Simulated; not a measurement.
Reactions of `N[Si](N)(N)O`.

Isolated molecules relaxed with PBE0-D4/def2-TZVP; ΔE leaves out vibrations. CBS: MP2 limit from def2 TZ/QZ plus the TZ coupled-cluster correction, frozen cores. This one scheme is used for every species. Elements past krypton have def2 core potentials. For Br, Nb outer-core shells are correlated without core-valence functions, which leaves a few kJ/mol of doubt a bond. Scalar relativity is left out up to krypton. One conformer a species, not always the lowest. Close contacts that the SMILES don't draw, and that count in the energies: Br···B 2.66 Å in `B[SiH](F)Br`.

Task: Order these by ΔE at CCSD(T)/CBS, lowest first. (An estimate is asked.)
A. `N[Si](N)(N)O` + `B[SiH](F)Br` → `N[Si](N)(O)Br` + `B[SiH](N)F`
B. `N[Si](N)(N)O` + HCl → `N[Si](N)(O)Cl` + NH₃
C. `N[Si](N)(N)O` + `CO[SiH2][SiH3]` → `N[SiH](N)O` + `CO[SiH](N)[SiH3]`
D. `N[Si](N)(N)O` + `[CH3][Nb](=[NH])([F])[Cl]` → `N[Si](N)(O)Cl` + `[CH3][Nb](=[NH])([NH2])[F]`
E. `N[Si](N)(N)O` + `CC(F)(S)S` → `N[Si](N)(O)F` + `CC(N)(S)S`

Result: E (-112.5 kJ/mol), B (-48.1 kJ/mol), A (-11.2 kJ/mol), C (+6.3 kJ/mol), D (+27.2 kJ/mol).

Largest T1 diagnostic: 0.020, for `[CH3][Nb](=[NH])([NH2])[F]`.

Wall-clock times of runs on species here: PBE0-D4/def2-TZVP vibrational analysis (12 runs), 1.5 s to 3.8 min each. They ran on 2 to 4 threads of various AMD EPYC, Arm Neoverse and Intel Xeon processors (where recorded). Some shared hosts; development build.
